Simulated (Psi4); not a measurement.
## MP2, SCS-MP2 and SOS-MP2 from spin components

System: C6H8 (SMILES C1=CCCC=C1), singlet, at a GFN2-xTB geometry. Level: Psi4 with MP2/STO-3G. Sums are taken with unrounded values, so a last digit can differ.

The Psi4 input:
```
memory 2 GB

molecule {
0 1
  C     0.33415403   -1.32094912    0.37025126
  C     1.34641342   -0.52637671    0.03031447
  C     1.12170147    0.88666805   -0.21546712
  C    -0.11301375    1.35323081   -0.38684073
  C    -1.29270643    0.42569228   -0.37438804
  C    -1.04916727   -0.76755513    0.55007034
  H     0.48430172   -2.36848684    0.58687686
  H     2.35391142   -0.90435261   -0.06299487
  H     1.98251912    1.53737759   -0.26231479
  H    -0.30020542    2.39536091   -0.60068737
  H    -1.45672544    0.07023329   -1.39983198
  H    -2.19481983    0.95787436   -0.06778948
  H    -1.79744996   -1.54065932    0.36728094
  H    -1.15582054   -0.45160844    1.59581954
}

set basis sto-3g

energy('mp2')
print_variables()
```

It gave an SCF energy of -229.041018 Eh, a same-spin correlation energy of -0.052944 Eh and an opposite-spin one of -0.283628 Eh.

Q: Work out the MP2, SCS-MP2 (6/5 and 1/3) and SOS-MP2 (1.3 and 0) correlation and total energies.

A: MP2: -0.283628 + (-0.052944) = -0.336572 Eh, total -229.377590 Eh, as the program printed. SCS-MP2: 1.2 × (-0.283628) + (-0.052944)/3 = -0.358001 Eh, total -229.399020 Eh. SOS-MP2: 1.3 × (-0.283628) = -0.368716 Eh, total -229.409734 Eh. Opposite spins carry 84 % of the MP2 correlation; same-spin pairs are already kept apart by exchange.
